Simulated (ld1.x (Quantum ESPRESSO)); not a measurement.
# chromium: ultrasoft pseudisation with PBE, scalar-relativistic reference atom.

Cr, ultrasoft, made with ld1.x (Quantum ESPRESSO) 7.5 (PBE, scalar-relativistic). Core [Ne], reference 3s2 3p6 3d5 4s0.75 4p0.25. Waves: 3s (bound): rcut 1.20, rcutus 1.60 bohr; 4s (bound): rcut 1.20, rcutus 1.60 bohr; 3p (bound): rcut 1.35, rcutus 1.80 bohr; 4p (bound): rcut 1.35, rcutus 1.80 bohr; 3d (bound): rcut 1.25, rcutus 1.75 bohr; 3d channel at 0.6 Ry: rcut 1.25, rcutus 1.75 bohr. Local part: all-electron potential smoothed inside 1.60 bohr (lloc = -1). Core correction: a·sin(br)/r model core inside 1.68 bohr. Augmentation charge: PSQ, inside the norm-conserving radii.

**Question.** Does the generator finish with these settings?

**Answer.** Yes, a potential is produced and its reference levels are reproduced.

**Question.** Is the overlap operator S = 1 + Σ q|β⟩⟨β| positive definite (Bessel basis up to 400 Ry)?

**Answer.** No: its lowest eigenvalue is -0.114, in the s channel, so the generalised eigenproblem breaks down once the basis is large enough.

Its largest configuration-test error is -92 meV (3s2 3p6 3d4 4s0 4p0). Test run stopped at test 4 of 7 (negative rho).

The ghost test of this file was not conclusive. Its overlap operator is not positive definite in a basis up to 400 Ry (lowest eigenvalue s -0.11), so the file is unfit for use: the generalised eigenproblem breaks down once the basis is large enough, and its test numbers describe a broken file.

The run behind this took 1.4 s on one thread (processor not recorded).
